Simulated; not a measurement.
`B[SiH2][SiH](C)N` + `[CH2]1[NH][AlH]1` → `B[SiH2][CH]1[NH][AlH]1` + `C[SiH2]N`  (formal exchange of groups at the Si–Si bond)

Calculated with an electronic-structure code (gas phase, PBE0-D4/def2-TZVP geometries, no zero-point term in ΔE). CCSD(T)/CBS adds triple-zeta CCSD(T) − MP2 to the extrapolated MP2 energy (def2 sets, frozen cores). DFT in def2-TZVPP. One conformer a species, not always the lowest.

Q: Is it downhill or uphill in electronic energy at CCSD(T)/CBS, and by how much? (An estimate is asked.)

A: the program gave: Nearly level: ΔE = +0.02 eV.

Q: What do these levels give: ωB97X-V, PBE, PBE0, HF/def2-TZVPP, SCS-MP2/def2-TZVPP, MP2/def2-QZVPP? (Best estimate.)

A: Computed: ωB97X-V 0.05, PBE 0.19, PBE0 0.14, HF/def2-TZVPP -0.10, SCS-MP2/def2-TZVPP -0.06, MP2/def2-QZVPP -0.05 eV.

Largest T1 diagnostic among the species: 0.015.

In def2-TZVPP, CCSD(T) changes the Hartree–Fock value by +0.13 eV (the triples alone add +0.01 eV) and MP2 changes it by +0.05 eV. From PBE to PBE0 (25 % exact exchange), in def2-TZVPP and without D4, ΔE moves by −0.05 eV.

Wall times of runs on species here (7 to 15 atoms): PBE0-D4/def2-TZVPP single point (4 runs), 1.4 to 4.4 s each; CCSD(T)/def2-TZVPP single point (4 runs), 11 s to 4.3 min each. They ran on 2 to 4 threads of various AMD EPYC and Arm Neoverse processors (where recorded). Some hosts were shared with other jobs. The program was a development build.
